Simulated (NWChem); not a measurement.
```json
[
 {"": "A", "SMILES": "[CH3][Ti]([F])=[S]", "formula": "CH3FSTi", "geometry optimised at": "PBE0/def2-SVP"},
 {"": "B", "SMILES": "[GeH2]([Cl])[C](O)=O", "formula": "CH3ClGeO2", "geometry optimised at": "PBE0/def2-SVP"},
 {"": "C", "SMILES": "C=C(F)[Si@@H](O)F", "formula": "C2H4F2OSi", "geometry optimised at": "B3LYP/6-31G* (spherical d)"},
 {"": "D", "SMILES": "CB(C)Br", "formula": "C2H6BBr", "geometry optimised at": "PBE0/def2-SVP"}
]
```

Q: Rank by dipole moment, lowest first, as NWChem gives it at B3LYP/STO-3G. Flexible species stand in one conformer each, which need not be the lowest.

A: C (0.70 D), D (1.24 D), B (2.02 D), A (3.42 D)
